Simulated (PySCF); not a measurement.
Predicted microwave data (PBE0/pcSseg-1 in PySCF (dipole) on a GFN2-xTB geometry, gas phase) for one isomer of C6H18N2Si:

```
Rotational constants : A = 2115, B = 732.4, C = 602.4 MHz
Dipole components    : |μa| = 0.09 D, |μb| = 0.39 D, |μc| = 0.53 D
Inertial defect      : -90.09 u·Å²
κ                    : -0.83
```

Question: Which structure is it? (One computed conformer of each.)
A. `[CH3:1][CH2:2][N:3]([NH:4][CH3:5])[Si:6]([CH3:7])([CH3:8])[CH3:9]` with C1–C2–N3–N4 -79°, C2–N3–N4–C5 -78°
B. `[CH3:1][CH2:2][CH2:3][N:4]([NH:5][CH3:6])[SiH:7]([CH3:8])[CH3:9]` with C1–C2–C3–N4 -65°, C2–C3–N4–N5 -73°, C3–N4–N5–C6 118°, C3–N4–Si7–C8 17°
C. `[CH3:1][CH:2]([CH3:3])[CH2:4][N:5]([SiH3:6])[N:7]([CH3:8])[CH3:9]` with C1–C2–C4–N5 83°, C2–C4–N5–Si6 118°, C4–N5–N7–C8 129°
D. `[CH3:1][CH2:2][C@@H:3]([CH3:4])[NH:5][NH:6][SiH:7]([CH3:8])[CH3:9]` with C1–C2–C3–C4 165°, C2–C3–N5–N6 168°, C3–N5–N6–Si7 -60°, N5–N6–Si7–C8 -47°

Answer: D. It is CC[C@@H](C)NN[SiH](C)C, an asymmetric top, point group C1. The candidates at the same level (rigid rotor, commonest isotopes):

| SMILES | A (MHz) | B (MHz) | C (MHz) | μa (D) | μb (D) | μc (D) | Δ (u·Å²) | point group | rotor |
| --- | --- | --- | --- | --- | --- | --- | --- | --- | --- |
| CCCN(NC)[SiH](C)C | 1399 | 1069 | 873.4 | 0.34 | 0.11 | 0.33 | -255.27 | C1 | asymmetric top |
| CCN(NC)[Si](C)(C)C | 1436 | 1111 | 844.0 | 1.29 | 0.67 | 0.12 | -207.78 | C1 | asymmetric top |
| CC(C)CN([SiH3])N(C)C | 1740 | 926.2 | 717.8 | 0.44 | 0.47 | 0.13 | -132.12 | C1 | asymmetric top |
| CC[C@@H](C)NN[SiH](C)C | 2115 | 732.4 | 602.4 | 0.09 | 0.39 | 0.53 | -90.09 | C1 | asymmetric top |

`CCN(NC)[Si](C)(C)C` has B 52 % too high; `CCCN(NC)[SiH](C)C` has B 46 % too high; `CC(C)CN([SiH3])N(C)C` has B 26 % too high. No structure here is proved a minimum.

Time and hardware: 4 timed runs behind this (PBE0/pcSseg-1 NMR shielding; inputs of 27 atoms) took 49 s to 2.6 min of wall time each, on one thread of Arm Neoverse V1 or Intel Xeon 6975P-C (where recorded). Some hosts were shared, so the times are rough.
